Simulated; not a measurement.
# Nudged elastic band run: CH₅FOSi

Input:

```yaml
crystal:
  periodic: [false, false, false]
  atoms:
    - { symbol: Si, position_ang: [0.397453, 0.036267, -0.045627] }
    - { symbol: O, position_ang: [0.638195, -0.315401, 1.523529] }
    - { symbol: C, position_ang: [-0.272425, -0.408547, 2.579598] }
    - { symbol: H, position_ang: [-0.93451, -1.267477, 2.452457] }
    - { symbol: H, position_ang: [0.283789, -0.532752, 3.507282] }
    - { symbol: H, position_ang: [-0.882464, 0.495405, 2.660761] }
    - { symbol: H, position_ang: [1.69805, 0.036781, -0.719366] }
    - { symbol: H, position_ang: [-0.335241, 1.304714, -0.204388] }
    - { symbol: F, position_ang: [-0.524149, -1.098991, -0.718846] }
basis:
  gaussian: { orbitals: def2-SVP }
hamiltonian:
  xc: hf
neb:
  order_check: false
  images: 5
  f_tol: 0.05
  max_iterations: 60
  final_atoms:
    - { symbol: Si, position_ang: [0.159587, 0.29753228, -0.70019855] }
    - { symbol: O, position_ang: [0.82058043, -0.10690952, 1.20557041] }
    - { symbol: C, position_ang: [-0.05197933, -0.4103628, 2.28665286] }
    - { symbol: H, position_ang: [-0.48535096, -1.39914693, 2.15905106] }
    - { symbol: H, position_ang: [0.49954373, -0.34701816, 3.22304461] }
    - { symbol: H, position_ang: [-0.83818282, 0.33659578, 2.27329303] }
    - { symbol: H, position_ang: [1.59871138, -0.6480448, 1.21132551] }
    - { symbol: H, position_ang: [-0.66182783, 1.42375648, -0.0959498] }
    - { symbol: F, position_ang: [-0.97238361, -0.89640332, -0.52738911] }
  initial_path:
    images:
      - { positions_ang: [[0.397453, 0.036267, -0.045627], [0.638195, -0.315401, 1.523529], [-0.272425, -0.408547, 2.579598], [-0.93451, -1.267477, 2.452457], [0.283789, -0.532752, 3.507282], [-0.882464, 0.495405, 2.660761], [1.69805, 0.036781, -0.719366], [-0.335241, 1.304714, -0.204388], [-0.524149, -1.098991, -0.718846]] }
      - { positions_ang: [[0.26942366, 0.02455519, -0.03036146], [0.77241761, -0.21976696, 1.54042856], [-0.20982762, -0.38649146, 2.51339841], [-0.88985781, -1.16374427, 2.23350012], [0.27148714, -0.65934513, 3.42946561], [-0.78208419, 0.52887411, 2.67560948], [1.67857515, 0.0099798, -0.36953725], [-0.43627257, 1.2735645, -0.29937135], [-0.60516337, -1.15762677, -0.65773212]] }
      - { positions_ang: [[0.14139431, 0.01284337, -0.01509591], [0.90664023, -0.12413293, 1.55732811], [-0.14723024, -0.36443592, 2.44719882], [-0.84520562, -1.06001154, 2.01454324], [0.25918527, -0.78593826, 3.35164922], [-0.68170438, 0.56234322, 2.69045797], [1.6591003, -0.0168214, -0.0197085], [-0.53730414, 1.242415, -0.39435471], [-0.68617774, -1.21626254, -0.59661823]] }
      - { positions_ang: [[0.01336497, 0.00113156, 0.00016963], [1.04086284, -0.02849889, 1.57422767], [-0.08463285, -0.34238038, 2.38099923], [-0.80055343, -0.95627881, 1.79558636], [0.24688341, -0.91253139, 3.27383283], [-0.58132456, 0.59581234, 2.70530645], [1.63962545, -0.04362261, 0.33012026], [-0.63833571, 1.21126549, -0.48933806], [-0.76719212, -1.27489831, -0.53550435]] }
      - { positions_ang: [[0.06210565, 0.0999318, -0.23328643], [0.96743537, -0.05463577, 1.45134191], [-0.07374835, -0.36504119, 2.34955044], [-0.69548594, -1.10390152, 1.91674126], [0.33110352, -0.72402698, 3.25690342], [-0.66694398, 0.50940682, 2.56130197], [1.62598742, -0.24509667, 0.62385534], [-0.64616641, 1.28209582, -0.35820864], [-0.83558928, -1.14873331, -0.53279927]] }
      - { positions_ang: [[0.11084632, 0.19873204, -0.46674249], [0.8940079, -0.08077265, 1.32845616], [-0.06286384, -0.38770199, 2.31810165], [-0.59041845, -1.25152423, 2.03789616], [0.41532363, -0.53552257, 3.23997401], [-0.7525634, 0.4230013, 2.4172975], [1.6123494, -0.44657073, 0.91759042], [-0.65399712, 1.35292615, -0.22707922], [-0.90398644, -1.02256832, -0.53009419]] }
      - { positions_ang: [[0.159587, 0.29753228, -0.70019855], [0.82058043, -0.10690952, 1.20557041], [-0.05197933, -0.4103628, 2.28665286], [-0.48535096, -1.39914693, 2.15905106], [0.49954373, -0.34701816, 3.22304461], [-0.83818282, 0.33659578, 2.27329303], [1.59871138, -0.6480448, 1.21132551], [-0.66182783, 1.42375648, -0.0959498], [-0.97238361, -0.89640332, -0.52738911]] }
```

Command:

```bash
$ dft run input.yaml --threads 1 --pin off --max-ram 2048MiB --backend cpu --events-out ev --progress --plain --runs-dir out
```

Output, in part (warnings, iteration lines, the closing report on the highest movable image, with atoms numbered from 0):

```
NEB end point (image 0): max|allowed force component| = 2.756e-2 eV/Å (the criterion of neb.relax_end_points is 1.000e-2)
NEB end point (image 6): max|allowed force component| = 2.862e-2 eV/Å (the criterion of neb.relax_end_points is 1.000e-2)
NEB iter   1: max|band force component| = 8.058e0 eV/Å  barrier→ = 6.1590 eV  barrier← = 3.7090 eV  Δτ_max = 0.1995 Å  (243 SCF iters)
NEB iter   2: max|band force component| = 4.237e0 eV/Å  barrier→ = 4.8000 eV  barrier← = 2.3500 eV  Δτ_max = 0.2000 Å  (170 SCF iters)
NEB iter   3: max|band force component| = 1.440e0 eV/Å  barrier→ = 4.1726 eV  barrier← = 1.7226 eV  Δτ_max = 0.2000 Å  (156 SCF iters)
NEB iter   4: max|band force component| = 6.733e-1 eV/Å  barrier→ = 3.5196 eV  barrier← = 1.0696 eV  Δτ_max = 0.1986 Å  (154 SCF iters)
NEB iter   5: max|band force component| = 5.691e-1 eV/Å  barrier→ = 3.3844 eV  barrier← = 0.9344 eV  Δτ_max = 0.1960 Å  (157 SCF iters)
NEB iter   6: max|band force component| = 7.706e-1 eV/Å  barrier→ = 3.2668 eV  barrier← = 0.8168 eV  Δτ_max = 0.0998 Å  (157 SCF iters)
NEB iter   7: max|band force component| = 7.016e-1 eV/Å  barrier→ = 3.1970 eV  barrier← = 0.7470 eV  Δτ_max = 0.0989 Å  (161 SCF iters)
NEB iter   8: max|band force component| = 5.018e-1 eV/Å  barrier→ = 3.0762 eV  barrier← = 0.6262 eV  Δτ_max = 0.1987 Å  (160 SCF iters)
NEB iter   9: max|band force component| = 6.238e-1 eV/Å  barrier→ = 2.8011 eV  barrier← = 0.3510 eV  Δτ_max = 0.1006 Å  (154 SCF iters)
NEB iter  10: max|band force component| = 5.188e-1 eV/Å  barrier→ = 2.8396 eV  barrier← = 0.3896 eV  Δτ_max = 0.1000 Å  (159 SCF iters)
NEB iter  11: max|band force component| = 9.304e-1 eV/Å  barrier→ = 2.8874 eV  barrier← = 0.4374 eV  Δτ_max = 0.1972 Å  (158 SCF iters)
NEB iter  12: max|band force component| = 7.301e-1 eV/Å  barrier→ = 2.9517 eV  barrier← = 0.5017 eV  Δτ_max = 0.1985 Å  (157 SCF iters)
NEB iter  13: max|band force component| = 3.933e-1 eV/Å  barrier→ = 2.9355 eV  barrier← = 0.4855 eV  CI = image 4  Δτ_max = 0.1996 Å  (157 SCF iters)
NEB iter  14: max|band force component| = 1.937e0 eV/Å  barrier→ = 3.0658 eV  barrier← = 0.6158 eV  CI = image 4  Δτ_max = 0.0993 Å  (163 SCF iters)
NEB iter  15: max|band force component| = 2.507e0 eV/Å  barrier→ = 3.1462 eV  barrier← = 0.6962 eV  CI = image 4  Δτ_max = 0.1996 Å  (160 SCF iters)
NEB iter  16: max|band force component| = 2.830e0 eV/Å  barrier→ = 3.3465 eV  barrier← = 0.8965 eV  CI = image 4  Δτ_max = 0.2000 Å  (157 SCF iters)
NEB iter  17: max|band force component| = 3.061e0 eV/Å  barrier→ = 3.4653 eV  barrier← = 1.0153 eV  CI = image 4  Δτ_max = 0.2000 Å  (158 SCF iters)
NEB iter  18: max|band force component| = 3.326e0 eV/Å  barrier→ = 3.5055 eV  barrier← = 1.0554 eV  CI = image 4  Δτ_max = 0.2000 Å  (158 SCF iters)
NEB iter  19: max|band force component| = 3.533e0 eV/Å  barrier→ = 3.4938 eV  barrier← = 1.0438 eV  CI = image 4  Δτ_max = 0.2000 Å  (157 SCF iters)
NEB iter  20: max|band force component| = 3.638e0 eV/Å  barrier→ = 3.5155 eV  barrier← = 1.0655 eV  CI = image 4  Δτ_max = 0.2000 Å  (156 SCF iters)
NEB iter  21: max|band force component| = 4.716e0 eV/Å  barrier→ = 3.8561 eV  barrier← = 1.4061 eV  CI = image 4  Δτ_max = 0.1972 Å  (157 SCF iters)
NEB iter  22: max|band force component| = 5.083e0 eV/Å  barrier→ = 4.1676 eV  barrier← = 1.7176 eV  CI = image 4  Δτ_max = 0.1924 Å  (157 SCF iters)
NEB iter  23: max|band force component| = 4.696e0 eV/Å  barrier→ = 4.3147 eV  barrier← = 1.8647 eV  CI = image 4  Δτ_max = 0.1936 Å  (158 SCF iters)
NEB iter  24: max|band force component| = 4.168e0 eV/Å  barrier→ = 4.3071 eV  barrier← = 1.8571 eV  CI = image 4  Δτ_max = 0.2000 Å  (160 SCF iters)
NEB iter  25: max|band force component| = 3.294e0 eV/Å  barrier→ = 3.7165 eV  barrier← = 1.2665 eV  CI = image 4  Δτ_max = 0.1959 Å  (158 SCF iters)
NEB iter  26: max|band force component| = 2.834e0 eV/Å  barrier→ = 3.7211 eV  barrier← = 1.2711 eV  CI = image 4  Δτ_max = 0.1955 Å  (157 SCF iters)
NEB iter  27: max|band force component| = 2.585e0 eV/Å  barrier→ = 3.7701 eV  barrier← = 1.3201 eV  CI = image 4  Δτ_max = 0.2000 Å  (161 SCF iters)
NEB iter  28: max|band force component| = 2.183e0 eV/Å  barrier→ = 3.8242 eV  barrier← = 1.3742 eV  CI = image 4  Δτ_max = 0.2000 Å  (160 SCF iters)
NEB iter  29: max|band force component| = 1.983e0 eV/Å  barrier→ = 4.3230 eV  barrier← = 1.8730 eV  CI = image 4  Δτ_max = 0.2000 Å  (161 SCF iters)
NEB iter  30: max|band force component| = 1.186e0 eV/Å  barrier→ = 4.5008 eV  barrier← = 2.0508 eV  CI = image 4  Δτ_max = 0.1973 Å  (160 SCF iters)
NEB iter  31: max|band force component| = 1.064e0 eV/Å  barrier→ = 4.4323 eV  barrier← = 1.9823 eV  CI = image 4  Δτ_max = 0.1321 Å  (161 SCF iters)
NEB iter  32: max|band force component| = 7.532e-1 eV/Å  barrier→ = 4.3194 eV  barrier← = 1.8694 eV  CI = image 4  Δτ_max = 0.1472 Å  (160 SCF iters)
NEB iter  33: max|band force component| = 3.341e-1 eV/Å  barrier→ = 4.3378 eV  barrier← = 1.8878 eV  CI = image 4  Δτ_max = 0.1124 Å  (158 SCF iters)
NEB iter  34: max|band force component| = 2.979e-1 eV/Å  barrier→ = 4.3327 eV  barrier← = 1.8827 eV  CI = image 4  Δτ_max = 0.0268 Å  (161 SCF iters)
NEB iter  35: max|band force component| = 1.933e-1 eV/Å  barrier→ = 4.3275 eV  barrier← = 1.8775 eV  CI = image 4  Δτ_max = 0.0369 Å  (149 SCF iters)
NEB iter  36: max|band force component| = 1.362e-1 eV/Å  barrier→ = 4.3274 eV  barrier← = 1.8774 eV  CI = image 4  Δτ_max = 0.0217 Å  (149 SCF iters)
NEB iter  37: max|band force component| = 4.320e-2 eV/Å  barrier→ = 4.3265 eV  barrier← = 1.8765 eV  CI = image 4  Δτ_max = 0.0000 Å  (328 SCF iters)
Total energy: -13705.98985181 eV, -503.6858368004 hartree
Atom 0 at     0.205803     0.077161    -0.401716 Å, force     0.042822     0.023096     0.006142 eV/Å
Atom 1 at     0.648076     0.116896     1.361916 Å, force    -0.016279    -0.024528    -0.023652 eV/Å
Atom 2 at    -0.051325    -0.436937     2.456633 Å, force     0.000159     0.001586     0.016561 eV/Å
Atom 3 at    -0.328936    -1.472834     2.260586 Å, force    -0.000872     0.004763    -0.001411 eV/Å
Atom 4 at     0.585759    -0.390806     3.336836 Å, force     0.002819     0.000271    -0.002293 eV/Å
Atom 5 at    -0.957283     0.140833     2.635402 Å, force     0.001258     0.002661     0.000395 eV/Å
Atom 6 at     1.372524    -0.522825     0.544930 Å, force    -0.003479     0.006806     0.001513 eV/Å
Atom 7 at    -0.195360     1.456113    -0.780991 Å, force    -0.005291    -0.000906    -0.000567 eV/Å
Atom 8 at    -1.210560    -0.717603    -0.378195 Å, force    -0.021138    -0.013747     0.003312 eV/Å
Dipole moment:     0.122093    -0.019628     0.372072 e Å
```

It converged. The profile has 2 maxima (images 1, 4) with wells between them (image 2): this band takes more than one step, which may be the mechanism or a detour left from its start path. Neighbouring images differ by up to 4.3 eV, so the band resolves the path poorly. A vibrational analysis at the climbing image gives one clearly imaginary mode, 2086i cm⁻¹: a first-order saddle point. The orbitals stay closed-shell, which can raise the energy where a bond breaks towards radicals; this wasn't checked here.

Final band (atoms are numbered from 1 in the order of the input):

```csv
image,path coordinate (Å),energy (eV),Si1–H7 (Å),O2–H7 (Å)
0,0.00,0.00,1.46,2.51
1,1.48,0.05,1.47,2.54
2,2.95,0.00,1.47,2.56
3,4.43,0.02,1.47,2.56
4,5.90,4.33,1.62,1.27
5,6.70,2.55,2.40,0.95
6,7.50,2.45,2.57,0.95
```

Time of the run: 3.2 min on 1 thread of Arm Neoverse V2 (shared host), peak memory 0.15 GiB.
